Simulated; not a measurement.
Rn3+, 83 electrons, occupied as [Xe] 4f13 5d9.5 6s1.5 6p5 (fractional occupations, a model configuration). All-electron calculation, Dirac Kohn-Sham, PBEsol, spin-unpolarised, spherical densities, point nucleus; open shells fill j = l - 1/2 first. Program: a radial shooting solver on a logarithmic mesh with Libxc functionals.

X-ray form factor f0, the Fourier transform of the density (f0(0) = 83):

sin(theta)/lambda (1/angstrom)  f0 (electrons)
0.05                                    82.066
0.1                                     79.496
0.15                                    75.854
0.2                                     71.767
0.25                                    67.697
0.3                                     63.880
0.4                                     57.153
0.5                                     51.389
0.6                                     46.371
0.8                                     38.309
1                                       32.248
1.25                                    26.333
1.5                                     21.770
2                                       16.198

The calculation behind this took 0.14 s on one thread (processor not recorded).
